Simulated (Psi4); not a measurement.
FLi, charge +1, doublet, at a GFN2-xTB geometry (such geometries of metal compounds can be far from the true shape) (a state made from the parent by changing its charge; the spin is typed, not shown lowest).

Input for Psi4:
```
memory 2 GB

molecule {
1 2
  Li   -0.00000000   -0.00000000   -1.65974449
  F     0.00000000    0.00000000    0.55324816
}

set basis def2-svp
set reference uks
set scf_type pk
set puream true
set d_convergence 1e-8
set dft_radial_points 99
set dft_spherical_points 590

energy('revpbe')
print_variables()
```

What does this run give for the nuclear repulsion energy, total energy, <S^2>, number of basis functions?


```
Quantity                            Value
-------------------------  --------------
nuclear repulsion energy        6.4563 Eh
total energy               -106.897712 Ha
<S^2>                               0.751
number of basis functions              23
```

These values belong to the state on which the SCF converged, which isn't shown to be the lowest.
